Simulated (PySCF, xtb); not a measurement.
Si(F)(Me)2(NH2) (C₂H₈FNSi), SMILES C[Si](C)(N)F.

GFN2-xTB (xtb) at its own geometry gives an orbital gap of 6.70 eV and a dipole moment of 2.76 D.

Geometry: ωB97X-D3(BJ)/def2-SVP. This is a generated structure with no PubChem entry under its InChIKey; it may be hypothetical. The values are those of a single conformer.

Question: What does PBE/def2-TZVP in PySCF give? (The exact figures need the calculation; the answer reports its results.)

Answer: gap 6.18 eV (levels -6.21 and -0.02 eV), dipole 1.60 D.
